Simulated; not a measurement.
The numbers below are computed, except where a source is named.
Minus the highest occupied eigenvalue as an estimate of the ionisation energy, Cd to Cd19+. The LB94 potential has the -1/r tail that LDA and GGA lack but no energy functional. Level of theory: non-relativistic Kohn-Sham, LB94 model potential, spin-polarised, spherical densities, point nucleus; open shells are filled with parallel spins first (spin-orbit coupling, left out, can overturn this in heavy ions); relativity is left out, which matters for an element this heavy (a radial shooting solver on a logarithmic mesh with Libxc functionals).

species,configuration,HOMO,-e(HOMO) (eV),<r> (bohr),"IE, NIST (eV)",kind
Cd,[Kr] 4d10 5s2,5s,9.846,2.81,8.994,exp.
Cd+,[Kr] 4d10 5s1,5s up,18.173,2.60,16.908,exp.
Cd2+,[Kr] 4d10,4d,39.097,1.24,37.47,exp.
Cd3+,[Kr] 4d9,4d down,54.965,1.19,51,theory
Cd4+,[Kr] 4d8,4d down,72.021,1.15,68,theory
Cd5+,[Kr] 4d7,4d down,90.149,1.11,87,theory
Cd6+,[Kr] 4d6,4d down,109.28,1.08,105,theory
Cd7+,[Kr] 4d5,4d up,131.73,1.05,130,theory
Cd8+,[Kr] 4d4,4d up,152.66,1.02,150,theory
Cd9+,[Kr] 4d3,4d up,174.39,0.996,173,theory
Cd10+,[Kr] 4d2,4d up,196.91,0.972,195,theory
Cd11+,[Kr] 4d1,4d up,220.21,0.950,218,theory
Cd12+,[Kr],4p,305.49,0.867,305,theory
Cd13+,[Ar] 3d10 4s2 4p5,4p down,331.55,0.853,329,theory
Cd14+,[Ar] 3d10 4s2 4p4,4p down,358.23,0.839,358,theory
Cd15+,[Ar] 3d10 4s2 4p3,4p up,387.75,0.832,385,theory
Cd16+,[Ar] 3d10 4s2 4p2,4p up,415.42,0.820,421,theory
Cd17+,[Ar] 3d10 4s2 4p1,4p up,443.66,0.807,452.6,semi-emp.
Cd18+,[Ar] 3d10 4s2,4s,510.50,0.780,513,theory
Cd19+,[Ar] 3d10 4s1,4s up,541.04,0.771,546.2,semi-emp.

Reference values: NIST Atomic Spectra Database (exp. = measured, semi-emp. = semi-empirical, theory = theoretical value adopted there). Relativity is left out here, which matters for elements this heavy. Open shells are spherical and high-spin; term and fine-structure splittings are not resolved. For the highly charged ions the gap to NIST does not measure LB94 alone. Relativity, which these runs lack, binds the s electron of Cd19+ more strongly by about 3.8 eV (Dirac minus Schroedinger energy of a one-electron ion with the same level; inner penetration adds to it), while NIST minus -e(HOMO) is 5.149 eV. Steps in the NIST column where removal passes from j = l + 1/2 to j = l - 1/2 have no counterpart in these runs.

Cost: 20 timed runs behind this took 0.08 to 2.4 s of wall time each (median 0.11 s), on one thread (processor not recorded).
